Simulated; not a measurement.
Reaction (formal exchange of groups at the Sn–C bond): `[CH3][SnH3]` + ethanol → `C[CH](O)[SnH3]` + CH₄

Computed with an electronic-structure code on PBE0-D4/def2-TZVP structures; ΔE is electronic, products minus reactants. CCSD(T)/CBS adds triple-zeta CCSD(T) − MP2 to the extrapolated MP2 energy (def2 sets, frozen cores). This one scheme is used for every species. DFT in def2-TZVPP. Elements past krypton have def2 core potentials. For Sn outer-core shells are correlated without core-valence functions, which leaves a few kJ/mol of doubt a bond. One conformer a species, not always the lowest.

```
         species  ωB97M-V energy (Eh)
   `[CH3][SnH3]`           -255.91235
           `CCO`           -155.02780
`C[CH](O)[SnH3]`           -370.44252
             CH₄            -40.49280
```

Problem. Work out ΔE.

Solution. ΔE = (-370.44252) + (-40.49280) − (-255.91235) − (-155.02780) = 0.00483 Eh = +0.13 eV. CCSD(T)/CBS gives +0.12 eV.

Largest T1 diagnostic among the species: 0.012.

From PBE to PBE0 (25 % exact exchange), in def2-TZVPP and without D4, ΔE moves by +0.04 eV. In def2-TZVPP, CCSD(T) changes the Hartree–Fock value by −0.13 eV (the triples alone add −0.02 eV) and MP2 changes it by −0.15 eV.

Wall-clock times of runs on species here (5 to 12 atoms): PBE0-D4/def2-TZVPP single point (4 runs), 0.25 to 2.4 s each on 2 to 4 threads; PBE0-D4/def2-TZVP vibrational analysis (3 runs), 1.7 to 63 s each on 2 threads. The processor was Arm Neoverse V2 (where recorded). Some hosts were shared with other jobs. The program was a development build.
